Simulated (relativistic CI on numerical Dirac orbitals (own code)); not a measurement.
## Calculated levels, Cn109+

These numbers are calculated, not measured: Dirac-Coulomb-Breit CI, orbitals from a KLI potential per configuration, a model potential for QED, unscaled Slater integrals (own radial code, finite nucleus).

Configurations in the expansion (outside the closed core 1s2): 2s, 2p, 3s, 3p, 3d, 4s, 4p, 4d, 4f, 5s, 5p, 5d, 5f, 5g. Levels of other configurations are missing.

The lowest level is 2s 2S_1/2, with 100 % of that term; Hund's rules for 2s give 2S with J = 1/2, in agreement.

| No. | Configuration | Term | J | E (eV) | % | jj configuration (%) |
| --- | --- | --- | --- | --- | --- | --- |
| 1 | 2s | 2S | 1/2 | 0.0 | 100 | 2s (100) |
| 2 | 2p | 2P° | 1/2 | 293.4 | 100 | 2p1/2 (100) |
| 3 | 2p | 2P° | 3/2 | 11989.2 | 100 | 2p3/2 (100) |
| 4 | 3s | 2S | 1/2 | 32021.5 | 100 | 3s (100) |
| 5 | 3p | 2P° | 1/2 | 32082.9 | 100 | 3p1/2 (100) |
| 6 | 3p | 2P° | 3/2 | 35580.7 | 100 | 3p3/2 (100) |
| 7 | 3d | 2D | 3/2 | 35584.3 | 100 | 3d3/2 (100) |
| 8 | 3d | 2D | 5/2 | 36322.8 | 100 | 3d5/2 (100) |
| 9 | 4s | 2S | 1/2 | 42629.1 | 100 | 4s (100) |
| 10 | 4p | 2P° | 1/2 | 42651.3 | 100 | 4p1/2 (100) |
| 11 | 4p | 2P° | 3/2 | 44095.2 | 100 | 4p3/2 (100) |
| 12 | 4d | 2D | 3/2 | 44097.3 | 100 | 4d3/2 (100) |
| 13 | 4f | 2F° | 5/2 | 44412.4 | 100 | 4f5/2 (100) |
| 14 | 4d | 2D | 5/2 | 44413.2 | 100 | 4d5/2 (100) |
| 15 | 4f | 2F° | 7/2 | 44558.3 | 100 | 4f7/2 (100) |
| 16 | 5s | 2S | 1/2 | 47309.0 | 100 | 5s (100) |
| 17 | 5p | 2P° | 1/2 | 47319.5 | 100 | 5p1/2 (100) |
| 18 | 5p | 2P° | 3/2 | 48043.4 | 100 | 5p3/2 (100) |
| 19 | 5d | 2D | 3/2 | 48044.5 | 100 | 5d3/2 (100) |
| 20 | 5f | 2F° | 5/2 | 48206.1 | 100 | 5f5/2 (100) |
| 21 | 5d | 2D | 5/2 | 48206.5 | 100 | 5d5/2 (100) |
| 22 | 5g | 2G | 7/2 | 48281.3 | 100 | 5g7/2 (100) |
| 23 | 5f | 2F° | 7/2 | 48281.4 | 100 | 5f7/2 (100) |
| 24 | 5g | 2G | 9/2 | 48325.1 | 100 | 5g9/2 (100) |

Energies count from the lowest computed level; ° marks odd parity. Filled j subshells are mostly left out of the jj labels.

The mean weight of the leading LS term, summed over parents, in these 24 levels is 100 %, and that of the leading jj configuration (from the same eigenvectors) 100 %.

At this charge energies of transitions that change n are usually good to better than 1 %, and those within a shell (Δn = 0) to a few per cent.

The run behind this needed 1.1 s (wall time) on one thread (processor not recorded).
